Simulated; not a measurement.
V III, configuration [Ar] 3d3 (the NIST ground configuration).

All-electron calculation, scalar-relativistic Kohn-Sham, TASK exchange with Perdew-Wang LDA correlation, spin-unpolarised, spherical densities, finite nucleus; meta-GGA in the generalised Kohn-Sham scheme; Fermi nuclear charge, rms radius 3.6002 fm. Program: a radial shooting solver on a logarithmic mesh with Libxc functionals.

Energy parts (hartree):
| part | energy |
|---|---|
| total | -947.98681 |
| kinetic | 956.34820 |
| electron-nucleus | -2243.95128 |
| Hartree | 384.18753 |
| exchange-correlation | -44.57126 |

Orbitals (lengths in bohr, moments of r in powers of bohr; r(max) is where P^2 peaks):
orbital,occ.,eigenvalue (hartree),r(max),<r^2>,<1/r>
1s,2,-198.5993,0.04351,0.005963,22.81
2s,2,-23.08288,0.2556,0.1124,4.812
2p,6,-19.36128,0.2080,0.09252,4.705
3s,2,-3.30216,0.8232,1.054,1.474
3p,6,-2.29302,0.8494,1.219,1.344
3d,3,-0.74245,0.8939,2.080,1.026

The highest occupied level is 3d at -20.203 eV. The electron density at the nucleus is 9930 e/bohr^3 (large components only). The density falls to 0.001 e/bohr^3 at r = 3.08 bohr.

Empty levels of this run are not shown, since the potential may be unsettled where no density lies.

The calculation behind this took 0.09 s on one thread (processor not recorded).
